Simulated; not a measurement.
Ra3.9+, 84.1 electrons, occupied as [Xe] 4f14 5d10 6s1.1 6p5 (fractional occupations, a model configuration). All-electron calculation, Dirac Kohn-Sham, LDA (Slater exchange, Perdew-Wang correlation), spin-unpolarised, spherical densities, point nucleus; open shells are shared between the two j in proportion to 2j + 1. Program: a radial shooting solver on a logarithmic mesh with Libxc functionals.

Normalised radial functions P(r) = r R(r) (large component), r in bohr:

```
   r/bohr * 5p3/2 (the largest magnitude, 1.3, reaches the edge; | marks zero)
 0.002149                             *
  0.00289                             *
 0.003885                             |*
 0.005223                             |*
 0.007022                             | *
 0.009366                             | *
  0.01259                             |   *
  0.01693                             |    *
  0.02276                             |      *
   0.0306                             |       *
  0.04115                             |      *
  0.05532                             |  *
  0.07437                          *  |
  0.09999                    *        |
   0.1334                   *         |
   0.1793                           * |
   0.2411                             |          *
   0.3241                             |              *
   0.4358                             | *
   0.5859           *                 |
   0.7877  *                          |
    1.059         *                   |
    1.424                    *        |
    1.899                           * |
    2.553                             *
    3.433                             *
    4.615                             *
    6.205                             *
```

5p3/2: eigenvalue -186.61 eV, 3 radial nodes at r = 0.0660, 0.187, 0.447 bohr, <r> = 0.848 bohr, 90 % of the charge inside 1.21 bohr.

Time and hardware: the run behind this took 0.2 s on one thread (processor not recorded).
